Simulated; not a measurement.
Hs, 108 electrons, occupied as [Rn] 5f14 6d6 7s2.

All-electron calculation, Dirac Kohn-Sham, RPBE, spin-unpolarised, spherical densities, finite nucleus; open shells fill j = l - 1/2 first; Fermi nuclear charge, rms radius 5.97 fm (estimated from 0.836 A^(1/3) + 0.57 fm). Program: a radial shooting solver on a logarithmic mesh with Libxc functionals.

Energy parts (hartree):
| part | energy |
|---|---|
| total | -42862.4789 |
| kinetic | 58849.3480 |
| electron-nucleus | -116546.4441 |
| Hartree | 15488.5565 |
| exchange-correlation | -653.9392 |

Orbitals (lengths in bohr, moments of r in powers of bohr; r(90%) holds 90 % of the orbital's charge):
[
 {"orbital": "1s1/2", "occ.": "2", "eigenvalue (hartree)": "-6375.160", "r(90%)": "0.0199", "<1/r>": "169.9", "<r^4>": "7.872e-08", "<r^2>": "0.0001601", "small-component weight": "1.88e-01"},
 {"orbital": "2s1/2", "occ.": "2", "eigenvalue (hartree)": "-1272.354", "r(90%)": "0.0695", "<1/r>": "44.91", "<r^4>": "9.691e-06", "<r^2>": "0.002289", "small-component weight": "4.59e-02"},
 {"orbital": "2p1/2", "occ.": "2", "eigenvalue (hartree)": "-1237.401", "r(90%)": "0.0589", "<1/r>": "45.29", "<r^4>": "5.157e-06", "<r^2>": "0.001497", "small-component weight": "4.64e-02"},
 {"orbital": "2p3/2", "occ.": "4", "eigenvalue (hartree)": "-912.8506", "r(90%)": "0.0759", "<1/r>": "27.52", "<r^4>": "0.00001386", "<r^2>": "0.002647", "small-component weight": "3.59e-02"},
 {"orbital": "3s1/2", "occ.": "2", "eigenvalue (hartree)": "-337.0882", "r(90%)": "0.169", "<1/r>": "15.89", "<r^4>": "0.0003470", "<r^2>": "0.01503", "small-component weight": "1.61e-02"},
 {"orbital": "3p1/2", "occ.": "2", "eigenvalue (hartree)": "-320.2080", "r(90%)": "0.161", "<1/r>": "15.89", "<r^4>": "0.0002824", "<r^2>": "0.01319", "small-component weight": "1.61e-02"},
 {"orbital": "3p3/2", "occ.": "4", "eigenvalue (hartree)": "-242.4057", "r(90%)": "0.193", "<1/r>": "11.16", "<r^4>": "0.0005761", "<r^2>": "0.01917", "small-component weight": "1.30e-02"},
 {"orbital": "3d3/2", "occ.": "4", "eigenvalue (hartree)": "-215.9534", "r(90%)": "0.171", "<1/r>": "11.06", "<r^4>": "0.0003495", "<r^2>": "0.01409", "small-component weight": "1.29e-02"},
 {"orbital": "3d5/2", "occ.": "6", "eigenvalue (hartree)": "-202.0526", "r(90%)": "0.179", "<1/r>": "10.30", "<r^4>": "0.0004208", "<r^2>": "0.01562", "small-component weight": "1.22e-02"},
 {"orbital": "4s1/2", "occ.": "2", "eigenvalue (hartree)": "-94.00198", "r(90%)": "0.351", "<1/r>": "6.784", "<r^4>": "0.006577", "<r^2>": "0.06780", "small-component weight": "6.19e-03"},
 {"orbital": "4p1/2", "occ.": "2", "eigenvalue (hartree)": "-85.85622", "r(90%)": "0.349", "<1/r>": "6.698", "<r^4>": "0.006393", "<r^2>": "0.06607", "small-component weight": "6.11e-03"},
 {"orbital": "4p3/2", "occ.": "4", "eigenvalue (hartree)": "-64.02579", "r(90%)": "0.407", "<1/r>": "5.087", "<r^4>": "0.01185", "<r^2>": "0.09052", "small-component weight": "4.91e-03"},
 {"orbital": "4d3/2", "occ.": "4", "eigenvalue (hartree)": "-51.30727", "r(90%)": "0.405", "<1/r>": "4.918", "<r^4>": "0.01140", "<r^2>": "0.08657", "small-component weight": "4.69e-03"},
 {"orbital": "4d5/2", "occ.": "6", "eigenvalue (hartree)": "-47.64645", "r(90%)": "0.420", "<1/r>": "4.648", "<r^4>": "0.01329", "<r^2>": "0.09367", "small-component weight": "4.43e-03"},
 {"orbital": "4f5/2", "occ.": "6", "eigenvalue (hartree)": "-30.91743", "r(90%)": "0.405", "<1/r>": "4.427", "<r^4>": "0.01128", "<r^2>": "0.08149", "small-component weight": "4.08e-03"},
 {"orbital": "4f7/2", "occ.": "8", "eigenvalue (hartree)": "-29.85762", "r(90%)": "0.412", "<1/r>": "4.326", "<r^4>": "0.01212", "<r^2>": "0.08465", "small-component weight": "3.97e-03"},
 {"orbital": "5s1/2", "occ.": "2", "eigenvalue (hartree)": "-23.24193", "r(90%)": "0.688", "<1/r>": "3.117", "<r^4>": "0.09909", "<r^2>": "0.2669", "small-component weight": "2.28e-03"},
 {"orbital": "5p1/2", "occ.": "2", "eigenvalue (hartree)": "-19.68908", "r(90%)": "0.707", "<1/r>": "3.012", "<r^4>": "0.1100", "<r^2>": "0.2791", "small-component weight": "2.17e-03"},
 {"orbital": "5p3/2", "occ.": "4", "eigenvalue (hartree)": "-13.64594", "r(90%)": "0.826", "<1/r>": "2.387", "<r^4>": "0.2050", "<r^2>": "0.3809", "small-component weight": "1.69e-03"},
 {"orbital": "5d3/2", "occ.": "4", "eigenvalue (hartree)": "-8.46436", "r(90%)": "0.899", "<1/r>": "2.177", "<r^4>": "0.2853", "<r^2>": "0.4396", "small-component weight": "1.46e-03"},
 {"orbital": "5d5/2", "occ.": "6", "eigenvalue (hartree)": "-7.59195", "r(90%)": "0.938", "<1/r>": "2.066", "<r^4>": "0.3375", "<r^2>": "0.4777", "small-component weight": "1.36e-03"},
 {"orbital": "5f5/2", "occ.": "6", "eigenvalue (hartree)": "-1.62044", "r(90%)": "1.21", "<1/r>": "1.648", "<r^4>": "0.9765", "<r^2>": "0.7411", "small-component weight": "9.11e-04"},
 {"orbital": "5f7/2", "occ.": "8", "eigenvalue (hartree)": "-1.45566", "r(90%)": "1.25", "<1/r>": "1.603", "<r^4>": "1.098", "<r^2>": "0.7818", "small-component weight": "8.71e-04"},
 {"orbital": "6s1/2", "occ.": "2", "eigenvalue (hartree)": "-3.78565", "r(90%)": "1.45", "<1/r>": "1.345", "<r^4>": "1.981", "<r^2>": "1.182", "small-component weight": "6.22e-04"},
 {"orbital": "6p1/2", "occ.": "2", "eigenvalue (hartree)": "-2.59274", "r(90%)": "1.59", "<1/r>": "1.227", "<r^4>": "2.831", "<r^2>": "1.392", "small-component weight": "5.29e-04"},
 {"orbital": "6p3/2", "occ.": "4", "eigenvalue (hartree)": "-1.47853", "r(90%)": "1.97", "<1/r>": "0.9540", "<r^4>": "6.621", "<r^2>": "2.104", "small-component weight": "3.52e-04"},
 {"orbital": "6d3/2", "occ.": "4", "eigenvalue (hartree)": "-0.21944", "r(90%)": "3.11", "<1/r>": "0.6521", "<r^4>": "44.20", "<r^2>": "4.764", "small-component weight": "1.63e-04"},
 {"orbital": "6d5/2", "occ.": "2", "eigenvalue (hartree)": "-0.15067", "r(90%)": "3.49", "<1/r>": "0.5922", "<r^4>": "72.13", "<r^2>": "5.895", "small-component weight": "1.35e-04"},
 {"orbital": "7s1/2", "occ.": "2", "eigenvalue (hartree)": "-0.27422", "r(90%)": "4.15", "<1/r>": "0.4541", "<r^4>": "129.9", "<r^2>": "8.983", "small-component weight": "7.84e-05"},
 {"orbital": "7p1/2", "occ.": "0", "eigenvalue (hartree)": "-0.08439", "r(90%)": "6.04", "<1/r>": "0.3299", "<r^4>": "575.0", "<r^2>": "17.70", "small-component weight": "3.87e-05"}
]

The highest occupied level is 6d5/2 at -4.100 eV. The density falls to 0.001 e/bohr^3 at r = 4.63 bohr. For comparison, the ionisation energy in NIST's Atomic Spectra Database is 7.6 eV (semi-empirical). In exact Kohn-Sham theory the highest level is minus the ionisation energy, but local and semilocal functionals leave it too shallow, through self-interaction and a potential that decays too fast; potentials with the right tail come closer. Summed over all electrons, <r^2> = 83.32 bohr^2, which gives a Langevin (diamagnetic) susceptibility term of -66 x 10^-6 cm^3/mol. The electron density at the nucleus is 2.462e+07 e/bohr^3.

Run on one thread of a shared host, so times are rough (Arm Neoverse V2): 0.22 s of CPU time, 0.22 s wall, 15 iterations on 2440 mesh points.

Beside tabulated values, note that spin-unpolarised runs miss the spin-polarisation part of the exchange energy of open shells.
